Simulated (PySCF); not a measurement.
Isomers of C5H13ClSi2.

All values: PBE0/pcSseg-1 (PySCF) at GFN2-xTB geometries, gas phase, one conformer each.

Problem. Rank by dipole moment, lowest first.
A. `[CH3:1][C@@H:2]1[SiH2:3][CH2:4][CH2:5][Si@@H:6]1[CH2:7][Cl:8]` with C5–Si6–C7–Cl8 63°, C1–C2–Si3–C4 -147°, C2–Si3–C4–C5 39°, Si3–C4–C5–Si6 -42°, C4–C5–Si6–C7 145°
B. `[SiH3:1][CH2:2][Si@@H:3]([Cl:4])[CH2:5][CH:6]1[CH2:7][CH2:8]1` with Si1–C2–Si3–Cl4 179°, C2–Si3–C5–C6 -69°, Si3–C5–C6–C7 154°
C. `[CH2:1]=[CH:2][SiH2:3][C@@:4]([CH3:5])([Cl:6])[CH2:7][SiH3:8]` with C1–C2–Si3–C4 -114°, C2–Si3–C4–C5 179°, Si3–C4–C7–Si8 67°

Solution. B (1.42 D), C (1.64 D), A (1.93 D).

Problem. Rank by the highest IAO charge on any atom, highest value first.
A. `[CH2:1]=[C:2]([CH3:3])[Si@@H:4]([Cl:5])[SiH2:6][CH2:7][CH3:8]` with C1–C2–Si4–Cl5 -10°, C2–Si4–Si6–C7 -151°, Si4–Si6–C7–C8 -179°
B. `[CH2:1]=[C:2]([SiH3:3])[Si@@H:4]([Cl:5])[CH2:6][CH2:7][CH3:8]` with C1–C2–Si4–Cl5 7°, C2–Si4–C6–C7 -178°, Si4–C6–C7–C8 180°
C. `[CH3:1][C@@H:2]1[SiH2:3][CH2:4][CH2:5][Si@@H:6]1[CH2:7][Cl:8]` with C5–Si6–C7–Cl8 63°, C1–C2–Si3–C4 -147°, C2–Si3–C4–C5 39°, Si3–C4–C5–Si6 -42°, C4–C5–Si6–C7 145°
D. `[CH2:1]=[CH:2][SiH2:3][C@@:4]([CH3:5])([Cl:6])[CH2:7][SiH3:8]` with C1–C2–Si3–C4 -114°, C2–Si3–C4–C5 179°, Si3–C4–C7–Si8 67°
E. `[CH2:1]=[C:2]([CH3:3])[Si@H:4]([CH3:5])[SiH2:6][CH2:7][Cl:8]` with C1–C2–Si4–C5 122°, C2–Si4–Si6–C7 160°, Si4–Si6–C7–Cl8 50°

Solution. B (+0.926 e), C (+0.898 e), D (+0.744 e), A (+0.641 e), E (+0.615 e).

Problem. Rank by HOMO–LUMO gap, highest first.
A. `[CH2:1]=[CH:2][SiH2:3][C@@:4]([CH3:5])([Cl:6])[CH2:7][SiH3:8]` with C1–C2–Si3–C4 -114°, C2–Si3–C4–C5 179°, Si3–C4–C7–Si8 67°
B. `[CH3:1][C@@H:2]1[SiH2:3][CH2:4][CH2:5][Si@@H:6]1[CH2:7][Cl:8]` with C5–Si6–C7–Cl8 63°, C1–C2–Si3–C4 -147°, C2–Si3–C4–C5 39°, Si3–C4–C5–Si6 -42°, C4–C5–Si6–C7 145°
C. `[CH2:1]=[C:2]([CH3:3])[Si@@H:4]([Cl:5])[SiH2:6][CH2:7][CH3:8]` with C1–C2–Si4–Cl5 -10°, C2–Si4–Si6–C7 -151°, Si4–Si6–C7–C8 -179°
D. `[SiH3:1][CH2:2][Si@@H:3]([Cl:4])[CH2:5][CH:6]1[CH2:7][CH2:8]1` with Si1–C2–Si3–Cl4 179°, C2–Si3–C5–C6 -69°, Si3–C5–C6–C7 154°

Solution. D (8.22 eV), B (7.85 eV), A (7.22 eV), C (7.06 eV).

All values together:

```
                      SMILES  μ (D)  HOMO (eV)  LUMO (eV)  lowest IAO charge (e)  highest IAO charge (e)  lowest Hirshfeld charge (e)  highest Hirshfeld charge (e)
   C=C(C)[Si@@H](Cl)[SiH2]CC   1.56      -7.48      -0.42             -0.513 (C)             +0.641 (Si)                   -0.152 (C)                   +0.271 (Si)
 C[C@@H]1[SiH2]CC[Si@@H]1CCl   1.93      -7.67       0.17             -0.654 (C)             +0.898 (Si)                   -0.195 (C)                   +0.355 (Si)
    C=C(C)[Si@H](C)[SiH2]CCl   1.93      -7.57      -0.23             -0.702 (C)             +0.615 (Si)                   -0.212 (C)                   +0.271 (Si)
    [SiH3]C[Si@@H](Cl)CC1CC1   1.42      -7.72       0.50             -0.834 (C)             +0.938 (Si)                   -0.249 (C)                   +0.368 (Si)
C=C[SiH2][C@@](C)(Cl)C[SiH3]   1.64      -7.77      -0.54             -0.529 (C)             +0.744 (Si)                   -0.166 (C)                   +0.316 (Si)
   C=C([SiH3])[Si@@H](Cl)CCC   1.33      -7.98      -0.77             -0.543 (C)             +0.926 (Si)                   -0.182 (C)                   +0.356 (Si)
```

Conformers: `[CH2:1]=[C:2]([CH3:3])[Si@@H:4]([Cl:5])[SiH2:6][CH2:7][CH3:8]` with C1–C2–Si4–Cl5 -10°, C2–Si4–Si6–C7 -151°, Si4–Si6–C7–C8 -179°; `[CH3:1][C@@H:2]1[SiH2:3][CH2:4][CH2:5][Si@@H:6]1[CH2:7][Cl:8]` with C5–Si6–C7–Cl8 63°, C1–C2–Si3–C4 -147°, C2–Si3–C4–C5 39°, Si3–C4–C5–Si6 -42°, C4–C5–Si6–C7 145°; `[CH2:1]=[C:2]([CH3:3])[Si@H:4]([CH3:5])[SiH2:6][CH2:7][Cl:8]` with C1–C2–Si4–C5 122°, C2–Si4–Si6–C7 160°, Si4–Si6–C7–Cl8 50°; `[SiH3:1][CH2:2][Si@@H:3]([Cl:4])[CH2:5][CH:6]1[CH2:7][CH2:8]1` with Si1–C2–Si3–Cl4 179°, C2–Si3–C5–C6 -69°, Si3–C5–C6–C7 154°; `[CH2:1]=[CH:2][SiH2:3][C@@:4]([CH3:5])([Cl:6])[CH2:7][SiH3:8]` with C1–C2–Si3–C4 -114°, C2–Si3–C4–C5 179°, Si3–C4–C7–Si8 67°; `[CH2:1]=[C:2]([SiH3:3])[Si@@H:4]([Cl:5])[CH2:6][CH2:7][CH3:8]` with C1–C2–Si4–Cl5 7°, C2–Si4–C6–C7 -178°, Si4–C6–C7–C8 180°.

Cost: 6 timed runs behind this (PBE0/pcSseg-1 NMR shielding; inputs of 21 atoms) took 67 s to 2.9 min of wall time each (median 93 s), on one thread of various AMD EPYC, Arm Neoverse and Intel Xeon processors. The hosts were shared with other jobs, which can slow a run.
